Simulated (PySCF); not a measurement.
# Removing the step error of a finite difference

System: HISn (SMILES [SnH][I]), singlet, geometry from GFN2-xTB (such geometries of metal compounds can be far from the true shape) (core potentials on I, Sn). Level: PBE0/def2-SVPD, polarisability (PySCF). Sums are taken with unrounded values, so a last digit can differ.

Second differences of the energy in a field along z gave a polarisability along z of 90.942 bohr³ at step 0.005 and 92.325 bohr³ at step 0.02 (atomic units).

**Question.** Extrapolate to zero step.

**Answer.** The leading error of a symmetric difference goes as h², so A(h) = A0 + c h². Then c = (92.325 - (90.942))/(0.02² - 0.005²) = 3690 (atomic units) and A0 = 90.942 - c × 0.005² = 90.849 bohr³. The analytic value from the same program and level is 90.855 bohr³: the smaller step missed it by 0.087, the extrapolation by -0.005.
